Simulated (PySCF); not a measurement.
H₆Al₂O₂, singlet, geometry from GFN2-xTB (such geometries of metal compounds can be far from the true shape). Base run: DF-MN15/6-31G** (PySCF).

Input for PySCF:
```python
from pyscf import gto, scf, dft

mol = gto.M(
    atom='''
Al    1.36847946    0.15965929    0.00308650
Al   -1.36847946   -0.15965929   -0.00308650
O    -0.14081808    1.20708910   -0.00529499
H    -0.25165723    2.15719961   -0.00946273
H     2.06409913    0.24681461    1.37200260
H     2.07156492    0.23568967   -1.36267493
O     0.14081808   -1.20708910    0.00529499
H     0.25165723   -2.15719961    0.00946273
H    -2.07156492   -0.23568967    1.36267493
H    -2.06409913   -0.24681461   -1.37200260
''',
    basis='6-31g**',
    verbose=3,
)

mf = dft.RKS(mol)
mf.xc = 'mn15'
mf = mf.density_fit(auxbasis='def2-universal-jkfit')
mf.kernel()
mf.analyze()
```

Each row names what was changed in the base input (with any setting that the change needs).

| change | ΔE vs base (mEh) | grid points | electrons on the grid |
|---|---|---|---|
| base | 0.000 | 125376 | 48.00000 |
| grids.prune = dft.gen_grid.sg1_prune | -0.176 | 51480 | 48.00045 |
| small_rho_cutoff = 0 | 0.000 | 125376 | 48.00000 |
| grids.level = 5 | 0.002 | 313296 | 48.00000 |
| grids.prune = dft.gen_grid.treutler_prune | -0.023 | 111048 | 48.00000 |
| grids.atom_grid = (150, 974) | 0.001 | 802680 | 48.00000 |
| grids.level = 7 | 0.001 | 646488 | 48.00000 |
| grids.level = 0 | -89.949 | 9144 | 48.01530 |
| grids.level = 2 | -0.026 | 78432 | 47.99997 |
| grids.radi_method = delley | 0.000 | 132696 | 48.00000 |
| grids.radi_method = gauss_chebyshev | 0.004 | 122184 | 48.00000 |
